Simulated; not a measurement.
## Nudged elastic band run: ClF3H3NZr

Input:

```yaml
crystal:
  periodic: [false, false, false]
  atoms:
    - { symbol: Zr, position_ang: [0.036247, 0.594478, -0.036938] }
    - { symbol: "N", position_ang: [0.477044, 0.051213, 2.313277] }
    - { symbol: H, position_ang: [-0.345289, 0.215602, 2.899777] }
    - { symbol: H, position_ang: [0.740554, -0.928288, 2.444516] }
    - { symbol: Cl, position_ang: [2.261292, -0.239597, -0.320144] }
    - { symbol: F, position_ang: [-0.404435, 1.05214, -1.841116] }
    - { symbol: F, position_ang: [-1.347981, -0.689741, 0.299104] }
    - { symbol: F, position_ang: [-0.158832, 2.322323, 0.772288] }
    - { symbol: H, position_ang: [1.235801, 0.61277, 2.707135] }
basis:
  gaussian: { orbitals: def2-SVP }
hamiltonian:
  xc: b3lyp
  dispersion: d4
neb:
  order_check: false
  images: 5
  f_tol: 0.05
  max_iterations: 60
  final_atoms:
    - { symbol: Zr, position_ang: [0.04336052, 0.60043098, -0.03779384] }
    - { symbol: "N", position_ang: [0.47943026, 0.05372551, 2.32563906] }
    - { symbol: H, position_ang: [-0.28842703, -0.48907903, 2.72827379] }
    - { symbol: H, position_ang: [1.3331647, -0.49480691, 2.45004266] }
    - { symbol: Cl, position_ang: [2.11163919, -0.55593787, -0.38533273] }
    - { symbol: F, position_ang: [-0.39578161, 1.08295893, -1.83486455] }
    - { symbol: F, position_ang: [-1.49894213, -0.46438988, 0.37288206] }
    - { symbol: F, position_ang: [0.12978766, 2.35754696, 0.72834133] }
    - { symbol: H, position_ang: [0.58016944, 0.90045131, 2.89071123] }
  initial_path:
    images:
      - { positions_ang: [[0.036247, 0.594478, -0.036938], [0.477044, 0.051213, 2.313277], [-0.345289, 0.215602, 2.899777], [0.740554, -0.928288, 2.444516], [2.261292, -0.239597, -0.320144], [-0.404435, 1.05214, -1.841116], [-1.347981, -0.689741, 0.299104], [-0.158832, 2.322323, 0.772288], [1.235801, 0.61277, 2.707135]] }
      - { positions_ang: [[0.00090273, 0.41107242, -0.02200202], [0.32199992, 0.04107428, 2.3976708], [-0.52137646, 0.09356628, 2.97433577], [0.80410361, -0.55806431, 2.65263702], [2.26156514, -0.23541746, -0.51634281], [-0.54508753, 1.28951235, -1.43136432], [-1.3008375, -0.94137954, -0.01031423], [0.34480837, 2.11089433, 0.74713863], [1.12832271, 0.77964165, 2.44614016]] }
      - { positions_ang: [[-0.03444154, 0.22766684, -0.00706603], [0.16695585, 0.03093555, 2.48206461], [-0.69746393, -0.02846944, 3.04889453], [0.86765323, -0.18784062, 2.86075804], [2.26183828, -0.23123792, -0.71254162], [-0.68574005, 1.5268847, -1.02161263], [-1.25369401, -1.19301808, -0.31973247], [0.84844875, 1.89946567, 0.72198925], [1.02084442, 0.9465133, 2.18514531]] }
      - { positions_ang: [[-0.06978581, 0.04426126, 0.00786995], [0.01191177, 0.02079683, 2.56645841], [-0.87355139, -0.15050516, 3.1234533], [0.93120284, 0.18238307, 3.06887906], [2.26211142, -0.22705837, -0.90874043], [-0.82639258, 1.76425705, -0.61186095], [-1.20655051, -1.44465662, -0.6291507], [1.35208912, 1.688037, 0.69683988], [0.91336613, 1.11338494, 1.92415047]] }
      - { positions_ang: [[-0.03207037, 0.22965116, -0.00735131], [0.16775127, 0.03177305, 2.48618529], [-0.67850994, -0.26336312, 2.9917268], [1.06519013, -0.04334692, 2.86260026], [2.21195401, -0.33668487, -0.73427119], [-0.68285559, 1.53715768, -1.01952882], [-1.30401439, -1.11790104, -0.29513978], [0.9446553, 1.91120699, 0.70734036], [0.80230057, 1.04240707, 2.24633739]] }
      - { positions_ang: [[0.00564508, 0.41504107, -0.02257258], [0.32359077, 0.04274928, 2.40591218], [-0.48346848, -0.37622107, 2.86000029], [1.19917742, -0.26907692, 2.65632146], [2.1617966, -0.44631137, -0.55980196], [-0.5393186, 1.31005831, -1.42719669], [-1.40147826, -0.79114546, 0.03887114], [0.53722148, 2.13437697, 0.71784084], [0.69123501, 0.97142919, 2.56852431]] }
      - { positions_ang: [[0.04336052, 0.60043098, -0.03779384], [0.47943026, 0.05372551, 2.32563906], [-0.28842703, -0.48907903, 2.72827379], [1.3331647, -0.49480691, 2.45004266], [2.11163919, -0.55593787, -0.38533273], [-0.39578161, 1.08295893, -1.83486455], [-1.49894213, -0.46438988, 0.37288206], [0.12978766, 2.35754696, 0.72834133], [0.58016944, 0.90045131, 2.89071123]] }
```

Run as:

```bash
$ dft run input.yaml --threads 4 --pin off --max-ram 5120MiB --backend cpu --events-out ev --progress --plain --runs-dir out
```

Output, in part (warnings, iteration lines, the closing report on the highest movable image, with atoms numbered from 0):

```
NEB end point (image 0): max|allowed force component| = 1.667e-3 eV/Å (the criterion of neb.relax_end_points is 1.000e-2)
NEB end point (image 6): max|allowed force component| = 5.778e-3 eV/Å (the criterion of neb.relax_end_points is 1.000e-2)
NEB iter   1: max|band force component| = 1.450e1 eV/Å  barrier→ = 5.1267 eV  barrier← = 5.1165 eV  Δτ_max = 0.2000 Å  (201 SCF iters)
NEB iter   2: max|band force component| = 3.356e0 eV/Å  barrier→ = 2.5949 eV  barrier← = 2.5847 eV  Δτ_max = 0.2000 Å  (183 SCF iters)
NEB iter   3: max|band force component| = 1.356e0 eV/Å  barrier→ = 1.8292 eV  barrier← = 1.8190 eV  Δτ_max = 0.2000 Å  (175 SCF iters)
NEB iter   4: max|band force component| = 1.177e0 eV/Å  barrier→ = 1.5780 eV  barrier← = 1.5678 eV  Δτ_max = 0.2000 Å  (153 SCF iters)
NEB iter   5: max|band force component| = 1.709e0 eV/Å  barrier→ = 1.2840 eV  barrier← = 1.2738 eV  Δτ_max = 0.1006 Å  (159 SCF iters)
NEB iter   6: max|band force component| = 1.384e0 eV/Å  barrier→ = 1.0086 eV  barrier← = 0.9984 eV  Δτ_max = 0.1010 Å  (155 SCF iters)
NEB iter   7: max|band force component| = 1.048e0 eV/Å  barrier→ = 0.7733 eV  barrier← = 0.7631 eV  Δτ_max = 0.1010 Å  (156 SCF iters)
NEB iter   8: max|band force component| = 9.318e-1 eV/Å  barrier→ = 0.6097 eV  barrier← = 0.5995 eV  Δτ_max = 0.1975 Å  (154 SCF iters)
NEB iter   9: max|band force component| = 2.063e0 eV/Å  barrier→ = 0.4743 eV  barrier← = 0.4641 eV  Δτ_max = 0.1002 Å  (170 SCF iters)
NEB iter  10: max|band force component| = 8.015e-1 eV/Å  barrier→ = 0.3725 eV  barrier← = 0.3623 eV  Δτ_max = 0.2000 Å  (153 SCF iters)
NEB iter  11: max|band force component| = 6.570e-1 eV/Å  barrier→ = 0.3294 eV  barrier← = 0.3192 eV  Δτ_max = 0.1865 Å  (154 SCF iters)
NEB iter  12: max|band force component| = 6.055e-1 eV/Å  barrier→ = 0.2487 eV  barrier← = 0.2385 eV  Δτ_max = 0.1767 Å  (158 SCF iters)
NEB iter  13: max|band force component| = 3.132e-1 eV/Å  barrier→ = 0.1472 eV  barrier← = 0.1370 eV  CI = image 3  Δτ_max = 0.2000 Å  (149 SCF iters)
NEB iter  14: max|band force component| = 4.891e-1 eV/Å  barrier→ = 0.0955 eV  barrier← = 0.0853 eV  CI = image 3  Δτ_max = 0.0994 Å  (160 SCF iters)
NEB iter  15: max|band force component| = 4.465e-1 eV/Å  barrier→ = 0.0650 eV  barrier← = 0.0548 eV  CI = image 3  Δτ_max = 0.1965 Å  (154 SCF iters)
NEB iter  16: max|band force component| = 4.093e-1 eV/Å  barrier→ = 0.0945 eV  barrier← = 0.0843 eV  CI = image 3  Δτ_max = 0.1979 Å  (153 SCF iters)
NEB iter  17: max|band force component| = 2.251e-1 eV/Å  barrier→ = 0.0434 eV  barrier← = 0.0332 eV  CI = image 3  Δτ_max = 0.1039 Å  (148 SCF iters)
NEB iter  18: max|band force component| = 1.781e-1 eV/Å  barrier→ = 0.0585 eV  barrier← = 0.0483 eV  CI = image 3  Δτ_max = 0.0521 Å  (147 SCF iters)
NEB iter  19: max|band force component| = 2.045e-1 eV/Å  barrier→ = 0.0490 eV  barrier← = 0.0388 eV  CI = image 3  Δτ_max = 0.0520 Å  (151 SCF iters)
NEB iter  20: max|band force component| = 2.481e-1 eV/Å  barrier→ = 0.0344 eV  barrier← = 0.0242 eV  CI = image 3  Δτ_max = 0.0520 Å  (141 SCF iters)
NEB iter  21: max|band force component| = 2.263e-1 eV/Å  barrier→ = 0.0228 eV  barrier← = 0.0126 eV  CI = image 3  Δτ_max = 0.1036 Å  (148 SCF iters)
NEB iter  22: max|band force component| = 1.959e-1 eV/Å  barrier→ = 0.0216 eV  barrier← = 0.0114 eV  CI = image 3  Δτ_max = 0.1974 Å  (148 SCF iters)
NEB iter  23: max|band force component| = 2.612e-1 eV/Å  barrier→ = 0.0146 eV  barrier← = 0.0044 eV  CI = image 3  Δτ_max = 0.1971 Å  (156 SCF iters)
NEB iter  24: max|band force component| = 2.594e-1 eV/Å  barrier→ = 0.0107 eV  barrier← = 0.0005 eV  CI = image 3  Δτ_max = 0.1086 Å  (150 SCF iters)
NEB iter  25: max|band force component| = 2.765e-1 eV/Å  barrier→ = 0.0078 eV  barrier← = -0.0024 eV  CI = image 3  Δτ_max = 0.0546 Å  (152 SCF iters)
NEB iter  26: max|band force component| = 1.199e0 eV/Å  barrier→ = 0.0070 eV  barrier← = -0.0031 eV  CI = image 5  Δτ_max = 0.0546 Å  (160 SCF iters)
NEB iter  27: max|band force component| = 1.291e0 eV/Å  barrier→ = 0.0080 eV  barrier← = -0.0022 eV  CI = image 5  Δτ_max = 0.1089 Å  (157 SCF iters)
NEB iter  28: max|band force component| = 1.368e0 eV/Å  barrier→ = 0.0088 eV  barrier← = -0.0014 eV  CI = image 5  Δτ_max = 0.1980 Å  (154 SCF iters)
NEB iter  29: max|band force component| = 7.751e-1 eV/Å  barrier→ = 0.0094 eV  barrier← = -0.0008 eV  CI = image 5  Δτ_max = 0.1988 Å  (150 SCF iters)
NEB iter  30: max|band force component| = 2.270e-1 eV/Å  barrier→ = 0.0098 eV  barrier← = -0.0004 eV  CI = image 3  Δτ_max = 0.0585 Å  (150 SCF iters)
NEB iter  31: max|band force component| = 2.215e-1 eV/Å  barrier→ = 0.0097 eV  barrier← = -0.0005 eV  CI = image 5  Δτ_max = 0.0513 Å  (151 SCF iters)
NEB iter  32: max|band force component| = 6.825e-2 eV/Å  barrier→ = 0.0102 eV  barrier← = -0.0000 eV  CI = image 5  Δτ_max = 0.0265 Å  (152 SCF iters)
NEB iter  33: max|band force component| = 5.432e-2 eV/Å  barrier→ = 0.0102 eV  barrier← = -0.0000 eV  CI = image 5  Δτ_max = 0.0068 Å  (143 SCF iters)
NEB iter  34: max|band force component| = 4.115e-2 eV/Å  barrier→ = 0.0101 eV  barrier← = -0.0001 eV  CI = image 5  Δτ_max = 0.0000 Å  (261 SCF iters)
Total energy: -23492.59772611 eV, -863.3370425800 hartree
Atom 0 at     0.043273     0.594216    -0.039001 Å, force    -0.004060     0.002405    -0.000276 eV/Å
Atom 1 at     0.480142     0.061970     2.327748 Å, force     0.000573    -0.002849    -0.014330 eV/Å
Atom 2 at    -0.306594    -0.441911     2.743904 Å, force    -0.005228     0.000088     0.005947 eV/Å
Atom 3 at     1.310901    -0.520822     2.451286 Å, force     0.004901    -0.002480     0.003128 eV/Å
Atom 4 at     2.096692    -0.589683    -0.381272 Å, force     0.001149    -0.000120     0.001188 eV/Å
Atom 5 at    -0.392965     1.062520    -1.840552 Å, force     0.000441    -0.000103     0.000519 eV/Å
Atom 6 at    -1.513071    -0.443922     0.386381 Å, force     0.002404     0.001664     0.000022 eV/Å
Atom 7 at     0.153889     2.356940     0.710354 Å, force    -0.001090    -0.001642    -0.001457 eV/Å
Atom 8 at     0.622134     0.911591     2.879049 Å, force     0.000910     0.003037     0.005259 eV/Å
Dipole moment:     0.129804    -0.210169     1.156368 e Å
```

The run converged. The highest image is an end point: on this band no image between the ends rises above it. A vibrational analysis next to that end finds imaginary modes (72i cm⁻¹), so it isn't a minimum.

Final band:

```tsv
image	path coordinate (Å)	energy (eV)
0	0.00	0.000
1	0.27	0.001
2	0.55	0.004
3	0.82	0.007
4	1.09	0.009
5	1.37	0.010
6	1.41	0.010
```

The run took 6.2 min on 4 threads of Arm Neoverse V2, with other jobs on the host, peak memory 0.32 GiB.
